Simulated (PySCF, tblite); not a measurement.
Isomers of C7H17P. Computed with GFN2-xTB (tblite): harmonic, unscaled wavenumbers at the GFN2-xTB geometry, gas phase. The method is semi-empirical: single wavenumbers can be off by several per cent or more. One conformer each.

Electronic energies: PBE0/pcSseg-1 single points on the GFN2-xTB geometries (PySCF, gas phase).

```json
{"SMILES": "C=[P@](C)(CC)CCC", "electronic energy, lowest = 0 (kJ/mol)": "153.3"}
{"SMILES": "CCCP(C)C(C)C", "electronic energy, lowest = 0 (kJ/mol)": "0.0"}
{"SMILES": "CCCP(CC)CC", "electronic energy, lowest = 0 (kJ/mol)": "3.5"}
```

Task: How do GFN2-xTB zero-point energies change the relative energies?

Result: 
| SMILES | ZPE (kJ/mol) | of it from modes above 1550 cm⁻¹ | electronic (kJ/mol) | with ZPE, lowest = 0 (kJ/mol) | lowest mode (cm⁻¹) | rings |
| --- | --- | --- | --- | --- | --- | --- |
| CCCP(C)C(C)C | 586.3 | 304.6 | 0.0 | 0.0 | 31 | 0 |
| CCCP(CC)CC | 587.2 | 304.0 | 3.5 | 4.4 | 13 | 0 |
| C=[P@](C)(CC)CCC | 575.3 | 303.7 | 153.3 | 142.3 | 37 | 0 |

The zero-point energies span 11.9 kJ/mol, from `C=[P@](C)(CC)CCC` to `CCCP(CC)CC`. The order is unchanged.

Task: And how do the electronic energies of GFN2-xTB itself compare?

Result: `CCCP(C)C(C)C` 0.0; `CCCP(CC)CC` 6.0; `C=[P@](C)(CC)CCC` 151.9 kJ/mol, lowest = 0. Against the energies above, taken from the same isomer `CCCP(C)C(C)C`, the largest difference is 2.5 kJ/mol.

Wall times with 25 atoms in the input, where recorded: PBE0/pcSseg-1 NMR shielding in PySCF (3 runs), 49 s to 2.3 min each. They ran on one thread of Intel Xeon 6975P-C (where recorded). Some hosts were shared with other jobs, which can slow a run.
